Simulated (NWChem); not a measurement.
```
                 SMILES   formula  geometry optimised at
-  --------------------  --------  ---------------------
A  [CH3][Hf]([CH3])=[O]   C2H6HfO          PBE0/def2-SVP
B  [CH3][Ti]([CH3])=[O]   C2H6OTi          PBE0/def2-SVP
C          [SiH3]O[Te]I  SiH3TeOI          PBE0/def2-SVP
D      [SiH3][O][Mg][I]  MgSiH3OI          PBE0/def2-SVP
```

Question: Rank by static isotropic polarisability, lowest first, as NWChem gives it at PBE/def2-SVPD; def2 core potentials past Kr. Flexible species stand in one conformer each, which need not be the lowest.

Answer: B (67.5 bohr³), A (78.6 bohr³), D (94.6 bohr³), C (113.6 bohr³)
